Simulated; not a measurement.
Zero-point energy: PBE against PBE0 for 8 period-3 main-group species (kcal/mol; each level at its own relaxed geometries; where no basis is named, def2-TZVP; DFT functionals carry a dispersion term only where D3 is named).

| species | quantity | PBE | PBE0 | PBE − PBE0 |
|---|---|---|---|---|
| [C3H9OSi]+ (SMILES CC[O+]=[SiH]C), singlet | harmonic zero-point energy | 70.52 | 72.79 | -2.27 |
| C3H10Si (SMILES CC[SiH2]C), singlet | harmonic zero-point energy | 72.45 | 74.58 | -2.12 |
| C2H7ClSi (SMILES C[C@@H]([SiH3])Cl), singlet | harmonic zero-point energy | 49.35 | 50.94 | -1.59 |
| SiO(CH3)2, singlet | harmonic zero-point energy | 46.54 | 47.93 | -1.39 |
| FH5O2Si2 (SMILES O[Si](O)(F)[SiH3]), singlet | harmonic zero-point energy | 34.32 | 35.58 | -1.25 |
| F3H5Si3 (SMILES F[SiH2][SiH](F)[SiH2]F), singlet | harmonic zero-point energy | 31.60 | 32.79 | -1.20 |
| [Al(Me)F]+ (SMILES [CH3][Al+][F]), singlet | harmonic zero-point energy | 23.28 | 23.97 | -0.69 |
| AlCl2(OH), singlet | harmonic zero-point energy | 10.35 | 10.71 | -0.36 |

Over these rows PBE lies above PBE0 in 0 and below it in 8. Mean signed difference -1.36 kcal/mol (median -1.32), mean absolute 1.36 kcal/mol. Range: -2.27 ([C3H9OSi]+, singlet) to -0.36 (AlCl2(OH), singlet); the mean absolute value is 3.1 % of the mean PBE0 value.

PBE0 is itself an approximate functional, so these are differences between two approximations. How the rows were picked: each rests on the lowest structure that PBE0 found for a species, here main-group singlets alone, and only if it has the bonds drawn (isomer and cluster sets apart). 216 such values of this class stand on points that pass the checks (modes over 15 cm⁻¹, clear bonding, no singlet with degenerate open orbitals and, where defined, T1 under 0.022 for singlets or 0.03 for open shells and <S²> within 0.1 of the pure value); species with a large T1 in CCSD(T) are not taken. For 206 of them PBE reaches like points (same bonds, angles within 12°, torsions within 30°, angle sums at three-coordinate atoms within 8°) that pass too; the other 10 are left out, so the spread may be understated. These 8, one a species, are a random draw from those not tabulated elsewhere. Differences are taken before rounding.
